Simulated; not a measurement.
Reaction (ligand exchange at a Ga–C bond): `C[C](=O)[GaH2]` + CH₃NH₂ → `C[NH][GaH2]` + acetaldehyde

Calculated with an electronic-structure code (gas phase, PBE0-D4/def2-TZVP geometries, no zero-point term in ΔE). CCSD(T)/CBS adds triple-zeta CCSD(T) − MP2 to the extrapolated MP2 energy (def2 sets, frozen cores). This one scheme is used for every species. DFT in def2-TZVPP. HSE06 is defined as in plane-wave codes. For Ga outer-core shells are correlated without core-valence functions, which leaves a few kJ/mol of doubt a bond. Scalar relativity is left out up to krypton.

(1) Is it downhill or uphill in electronic energy at CCSD(T)/CBS, and by how much? (Estimate.)

(2) What do these levels give: CAM-B3LYP-D4, PBE0, r2SCANh, HSE06, CAM-B3LYP, HF/def2-QZVPP? (An estimate is asked.)

(3) What do rigid-rotor, harmonic-oscillator terms from PBE0-D4/def2-TZVP frequencies (298.15 K, 1 bar) make of the CCSD(T)/CBS value? (Best estimate.)

Largest T1 diagnostic among the species: 0.017.

Answers

(1) The calculation gave: Downhill: ΔE = -18.4 kcal/mol.

(2) The calculation gave: CAM-B3LYP-D4 -18.6, PBE0 -17.1, r2SCANh -17.6, HSE06 -17.1, CAM-B3LYP -18.7, HF/def2-QZVPP -20.0 kcal/mol.

(3) Computed: ΔZPE = +0.2 kcal/mol, ΔH = -18.7 kcal/mol, ΔS = -11 J/(mol·K), ΔG = -17.9 kcal/mol.

From r2SCAN to r2SCAN0 (25 % exact exchange), in def2-TZVPP and without D4, ΔE moves by −0.8 kcal/mol. At CCSD(T), def2-SVP lies −2.8 kcal/mol from the extrapolated value and def2-TZVPP −0.4 kcal/mol.

Wall times of runs on species here (7 to 9 atoms): PBE0-D4/def2-TZVPP single point (4 runs), 0.75 to 3.8 s each; PBE0-D4/def2-TZVP vibrational analysis (4 runs), 21 s to 2.6 min each. They ran on 2 to 4 threads of Arm Neoverse V1 or Arm Neoverse V2 (where recorded). Some hosts were shared with other jobs. The program was a development build.
